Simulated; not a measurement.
A set of 12 reactions (hydrogen abstraction), with CCSD(T)/CBS values in kJ/mol:

```csv
reaction,ΔE
`[NH2][GeH]([F])[Cl]` + `[SiH3]`• → `[NH2][Ge]([F])[Cl]`• + SiH₄,-30.4
`C[O][AlH][O]C` + H• → `C[O][Al][O]C`• + H₂,-77.8
`C[SiH2]F` + `F[C](F)F`• → `C[SiH]F`• + `FC(F)F`,-58.1
HI + Cl• → I• + HCl,-108.0
`O[SiH2][SiH](O)Cl` + `[SiH3]`• → `O[SiH][SiH](O)Cl`• + SiH₄,-12.8
`[OH][GeH]([OH])[OH]` + F• → `[OH][Ge]([OH])[OH]`• + H–F,-209.5
`[NH2][AlH2]` + `[CH3]`• → `[NH2][AlH]`• + CH₄,-93.5
HI + `F[C](F)F`• → I• + `FC(F)F`,-136.3
`O[Si](O)(Cl)Cl` + `F[C](F)F`• → `[O][Si](O)(Cl)Cl`• + `FC(F)F`,68.8
`BrCBr` + Cl• → `Br[CH]Br`• + HCl,-10.7
`CO[SiH](N)F` + `[OH]`• → `CO[Si](N)F`• + H₂O,-97.0
`N[SiH](O)F` + `[CH3]`• → `N[SiH]([O])F`• + CH₄,70.0
```

Calculated with an electronic-structure code (gas phase, PBE0-D4/def2-TZVP geometries, no zero-point term in ΔE). CCSD(T)/CBS adds triple-zeta CCSD(T) − MP2 to the extrapolated MP2 energy (def2 sets, frozen cores). Small cases extrapolate CCSD(T) itself. Functionals use def2-TZVPP. B3LYP here is the variant with VWN-RPA as its local correlation; programs differ in this. No spin–orbit coupling; open shells (•) take unrestricted orbitals. Spin–orbit coupling would lower the free atoms: a little for Cl, F; strongly for I. def2 core potentials past Kr. For Br, Ge, I outer-core shells are correlated without core-valence functions, so the limit isn't a true one: a few kJ/mol of doubt a bond, and 10 to 20 or more in all where bonds break to atoms. Scalar relativity is left out up to krypton. Each species was taken in one conformer, which may not be the lowest.

Task: Give the mean, mean absolute and largest difference (level minus CCSD(T)/CBS, kJ/mol) for: PBE-D4, B3LYP-D4, ωB97X-V, B2PLYP, r2SCAN, PBE0, B3LYP, HF/def2-TZVPP, MP2/def2-TZVPP, SCS-MP2/def2-TZVPP, HF/def2-QZVPP, SCS-MP2/def2-QZVPP, MP2/CBS(def2), CCSD/CBS(def2). (Best estimate.)

Result: The calculation gave: 
```tsv
level	mean	mean absolute	largest
PBE-D4	-14.3	17.7	-44.3
B3LYP-D4	-6.3	8.7	-29.5
ωB97X-V	-0.3	7.3	-18.7
B2PLYP	-2.4	3.8	-12.6
r2SCAN	-5.8	10.2	-25.6
PBE0	-5.0	6.8	-21.8
B3LYP	-6.7	9.1	-30.5
HF/def2-TZVPP	18.8	33.4	112.8
MP2/def2-TZVPP	0.6	9.8	25.0
SCS-MP2/def2-TZVPP	2.4	5.8	15.7
HF/def2-QZVPP	18.3	32.6	110.8
SCS-MP2/def2-QZVPP	1.7	5.3	16.4
MP2/CBS(def2)	-0.5	12.0	31.1
CCSD/CBS(def2)	1.9	3.3	9.0
```

The largest T1 diagnostic in the set is 0.025, for `N[SiH]([O])F`• (customary mark 0.045).

CCSD(T)/CBS is a level of theory with its own doubt, and the functionals carry their triple-zeta basis error, so these figures describe this set and don't rank the functionals.

Wall times of runs on species here (2 to 12 atoms): PBE-D4/def2-TZVPP single point (32 runs), 0.1 to 18 s each on 2 to 4 threads; B3LYP-D4/def2-TZVPP single point (32 runs), 0.1 to 86 s each on 2 to 4 threads; wB97X-V/def2-TZVPP single point (32 runs), 0.15 to 50 s each on 2 to 4 threads; MP2/def2-QZVPP single point (18 runs), 2.8 s to 3.5 min each on 2 to 4 threads, plus one NVIDIA H100 GPU for 4 of the runs; CCSD(T)/def2-TZVPP single point (32 runs), 0.1 s to 3.7 min each on 2 to 4 threads, plus one NVIDIA H100 GPU for 7 of the runs; PBE0-D4/def2-TZVP vibrational analysis (28 runs), 0.15 s to 4.4 min each on 2 to 4 threads, plus one NVIDIA H100 GPU for one of the runs. They ran on various AMD EPYC and Arm Neoverse processors (where recorded). Some hosts and some GPUs were shared, and the program was a development build.
